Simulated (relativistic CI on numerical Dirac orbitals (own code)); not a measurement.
Computed by Dirac-Coulomb-Breit CI, KLI orbitals optimised for each configuration, a model potential for QED, unscaled Slater integrals (own radial code, finite nucleus).

Configuration list (outside the closed core [Ar] 3d10): 4s²4p⁶4d¹⁰4f³, 4s²4p⁶4d⁹4f⁴, 4s²4p⁶4d¹⁰4f²5s, 4s²4p⁵4d¹⁰4f⁴, 4s²4p⁶4d¹⁰4f²5p, 4s²4p⁶4d¹⁰4f5s², 4s²4p⁴4d¹⁰4f⁵, 4s4p⁶4d¹⁰4f⁴, 4s²4p⁶4d⁹4f³5s, 4s²4p⁶4d¹⁰4f5s5p, 4s²4p⁶4d¹⁰4f²5d, 4s²4p⁶4d⁹4f²5s², 4s²4p⁶4d⁹4f³5p, 4s²4p⁶4d¹⁰4f5s5d, 4s²4p⁶4d¹⁰4f5p², 4s²4p⁶4d¹⁰4f²5f, 4p⁶4d¹⁰4f⁵, 4s²4p⁶4d¹⁰4f²5g, 4s²4p⁶4d¹⁰4f5p5d, 4s²4p⁵4d¹⁰4f³5s, 4s²4p⁶4d¹⁰4f²6s, 4s²4p⁵4d¹⁰4f²5s², 4s²4p⁶4d¹⁰4f5d², 4s²4p⁶4d¹⁰4f²6p, 4s²4p⁶4d¹⁰4f²6d, 4s²4p⁶4d¹⁰4f²6g, 4s4p⁶4d¹⁰4f²5s², 4s²4p⁶4d¹⁰4f²7s, 4p⁶4d¹⁰4f⁴5s. Levels of other configurations are missing.

At this charge energies of transitions that change n are usually good to better than 1 %, and those within a shell (Δn = 0) to a few per cent.

Outline of the computed level scheme of Ds LXII. Lowest level of each configuration: 4s²4p⁶4d¹⁰4f³ ⁴I°9/2 at 0.000 eV; 4s²4p⁶4d⁹4f⁴ ⁴H9/2 at 392.621 eV.

Some strong electric-dipole decays among the lowest 45 levels: 4s²4p⁶4d⁹4f⁴ ⁴H9/2 → 4s²4p⁶4d¹⁰4f³ ⁴I°9/2 (8.4e+09 s⁻¹); 4s²4p⁶4d⁹4f⁴ ⁴G5/2 → 4s²4p⁶4d¹⁰4f³ ²D°3/2 (5.3e+09 s⁻¹); 4s²4p⁶4d⁹4f⁴ ⁴H7/2 → 4s²4p⁶4d¹⁰4f³ ²F°5/2 (4.1e+09 s⁻¹); 4s²4p⁶4d⁹4f⁴ ⁴I11/2 → 4s²4p⁶4d¹⁰4f³ ⁴I°9/2 (3.0e+09 s⁻¹).

LS names give the leading component of a level, which can be under half, so a name can repeat, a term be missing and a line seem to break the LS rules.

Time and hardware: the run behind this took 18 s (wall time) on one thread (processor not recorded).
